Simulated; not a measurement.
Members of the series N+XY, Y = methyl; each row names its spin state. Isolated molecules, 0 K electronic values unless said otherwise. One relaxed conformer stands for each flexible species; it need not be the lowest. Strings in code marks are SMILES.

Quantity: adiabatic spin-state energy, in eV. The DFT solution of `C#C[N+]C` and `C[N+]C#N` is unstable or spin-contaminated; the geometry comes from it.

Level 1: HSE06/cc-pVTZ // B3LYP-D3(BJ)/def2-TZVP
Level 2: LDA/cc-pVTZ // B3LYP-D3(BJ)/def2-TZVP
Level 3: PBE/cc-pVTZ // B3LYP-D3(BJ)/def2-TZVP
Level 4: PBE0/cc-pVTZ // B3LYP-D3(BJ)/def2-TZVP

```tsv
species	level 1	level 2	level 3	level 4
`C=C[N+]C`: multiplicity 3 minus multiplicity 1	0.117	0.386	0.265	0.108
`C#C[N+]C`: multiplicity 3 minus multiplicity 1	-0.94	-0.59	-0.70	-0.96
`C[N+]S`: multiplicity 3 minus multiplicity 1	0.87	1.15	1.01	0.86
`C[N+]C#N`: multiplicity 3 minus multiplicity 1	-0.99	-0.52	-0.67	-1.00
`C[N+]C`: multiplicity 3 minus multiplicity 1	-0.213	0.231	0.024	-0.219
`C[N+]C=O`: multiplicity 3 minus multiplicity 1	-0.284	0.147	-0.019	-0.290
```
